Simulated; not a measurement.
Values are calculated unless marked as measured or tabulated.
Q: Fr+, 86 electrons, occupied as [Rn]. Code: a radial shooting solver on a logarithmic mesh with Libxc functionals. Model: scalar-relativistic Kohn-Sham, BLYP, spin-polarised, spherical densities, finite nucleus; Fermi nuclear charge, rms radius 5.6951 fm. Some entries of the table are withheld. Estimate them.

orbital,occ.,eigenvalue (Ry),<r> (bohr)
1s,2,-7447.089,0.01480
2s,2,-1362.840,0.06222
2p,6,(1),0.05718
3s,2,-336.4564,0.1605
3p,6,(2),0.1635
3d,10,-221.1836,0.1484
4s,2,-81.65990,0.3503
4p,6,-62.25618,(3)
4d,10,-41.18966,0.3914
4f,14,-18.31979,0.3972
5s,2,-16.65864,0.7498
5p,6,-10.92281,0.8474
5d,10,-4.60764,1.034
6s,2,-2.46546,1.759
6p,6,-1.26594,(4)

A: 
(1) 2p eigenvalue (Ry): -1152.700
(2) 3p eigenvalue (Ry): -277.2016
(3) 4p <r> (bohr): 0.3751
(4) 6p <r> (bohr): 2.244

Timing: the calculation behind this took 0.23 s of wall time on one thread (processor not recorded).
